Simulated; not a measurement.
C3H10OSi (`CCOC[SiH3]`). The species carries charge 0 and has multiplicity 1.

```json
{"atom": "C1", "x (Å)": "1.189", "y (Å)": "1.771", "z (Å)": "-0.634"}
{"atom": "C2", "x (Å)": "0.470", "y (Å)": "0.638", "z (Å)": "-1.336"}
{"atom": "O3", "x (Å)": "0.288", "y (Å)": "-0.504", "z (Å)": "-0.528"}
{"atom": "C4", "x (Å)": "-0.695", "y (Å)": "-0.358", "z (Å)": "0.469"}
{"atom": "Si5", "x (Å)": "-0.912", "y (Å)": "-2.018", "z (Å)": "1.340"}
{"atom": "H6", "x (Å)": "1.369", "y (Å)": "2.590", "z (Å)": "-1.335"}
{"atom": "H7", "x (Å)": "0.606", "y (Å)": "2.173", "z (Å)": "0.198"}
{"atom": "H8", "x (Å)": "2.152", "y (Å)": "1.430", "z (Å)": "-0.248"}
{"atom": "H9", "x (Å)": "1.055", "y (Å)": "0.297", "z (Å)": "-2.194"}
{"atom": "H10", "x (Å)": "-0.506", "y (Å)": "0.979", "z (Å)": "-1.715"}
{"atom": "H11", "x (Å)": "-0.423", "y (Å)": "0.408", "z (Å)": "1.210"}
{"atom": "H12", "x (Å)": "-1.656", "y (Å)": "-0.044", "z (Å)": "0.030"}
{"atom": "H13", "x (Å)": "-1.352", "y (Å)": "-3.059", "z (Å)": "0.375"}
{"atom": "H14", "x (Å)": "0.364", "y (Å)": "-2.441", "z (Å)": "1.972"}
{"atom": "H15", "x (Å)": "-1.950", "y (Å)": "-1.861", "z (Å)": "2.395"}
```

(1) List the harmonic frequencies (cm⁻¹, unscaled) at PBE0-D4/def2-TZVP. (Estimate.)

(2) Is this a minimum?

(3) Give the ideal-gas thermochemistry at 298.15 K and 1 bar (rigid rotor, harmonic oscillator; point group C1, symmetry number 1).

Answers

(1) The program gave: 48, 109, 160, 168, 242, 336, 461, 517, 588, 767, 802, 870, 889, 918, 939, 949, 1024, 1100, 1169, 1195, 1234, 1295, 1340, 1386, 1409, 1473, 1479, 1483, 1503, 2217, 2233, 2238, 2971, 2994, 3014, 3054, 3091, 3129, 3137.

(2) Yes, all 39 modes are real.

(3) Zero-point energy 322.6 kJ/mol; H(298) − E = 345.3 kJ/mol; entropy 359.2 J/(mol·K), of which translation 165.0, rotation 112.1, vibration 82.1; G(298) − E = 238.3 kJ/mol. Modes under 100 cm⁻¹ are hindered rotations or soft bends, so the harmonic entropy is rough.

Wall times of runs on this molecule (15 atoms): PBE0-D4/def2-TZVP relaxation, 34 s; PBE0-D4/def2-TZVP vibrational analysis, 3.7 min. They ran on 4 threads of Arm Neoverse V2. The hosts were shared with other jobs. The program was a development build.
